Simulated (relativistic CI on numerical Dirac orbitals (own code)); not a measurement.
Radial parameters of Fm⁴⁹⁺

Calculated at this level of theory: Dirac-Coulomb-Breit CI, KLI orbitals optimised for each configuration, model QED, unscaled Slater integrals (own radial code, finite nucleus).

Slater integrals F^k, G^k are unscaled and averaged over j, outside the closed core [Ar] 3d10 4p6 4d10; ζ comes from projecting the Hamiltonian with its Breit term on Σ l·s of the shell.

- 4s2.4f5: F^2(4f,4f) = 394830, F^4(4f,4f) = 258980, F^6(4f,4f) = 189930, ζ(4f) = 52742 cm⁻¹; <r>(4f) = 0.2695, <r^2>(4f) = 0.08247 (bohr units).
- 4s2.4f4.5s: F^2(4f,4f) = 397240, F^4(4f,4f) = 260650, F^6(4f,4f) = 191190, ζ(4f) = 53490, G^3(4f,5s) = 52098 cm⁻¹; <r>(4f) = 0.2681, <r^2>(4f) = 0.08159, <r>(5s) = 0.478, <r^2>(5s) = 0.2554 (bohr units).
- 4s2.4f4.5p: F^2(4f,4f) = 397430, F^4(4f,4f) = 260790, F^6(4f,4f) = 191290, ζ(4f) = 53567, F^2(4f,5p) = 160990, G^2(4f,5p) = 45208, G^4(4f,5p) = 44114, ζ(5p) = 880830 cm⁻¹; <r>(4f) = 0.268, <r^2>(4f) = 0.08153, <r>(5p) = 0.509, <r^2>(5p) = 0.291 (bohr units).

Averages of the first 8 configurations, taken without configuration mixing, which lowers the lowest level and can move excited configurations by several eV; other configurations of the list can lie among them:

| Configuration | Parity | States | Average energy above the lowest level (eV) |
| --- | --- | --- | --- |
| 4s2.4f5 | odd | 2002 | 76.4 |
| 4s2.4f4.5s | even | 2002 | 555.9 |
| 4s2.4f4.5p | odd | 6006 | 754.5 |
| 4s2.4f3.5s2 | odd | 364 | 1052.7 |
| 4s.4f6 | even | 6006 | 1454.5 |
| 4s2.4f3.5s.5p | even | 4368 | 1246.9 |
| 4s2.4f3.5p2 | odd | 5460 | 1450.1 |
| 4s2.4f4.6s | even | 2002 | 1342.2 |

Cost: the run behind this took 2.9 s of wall time on one thread (processor not recorded).
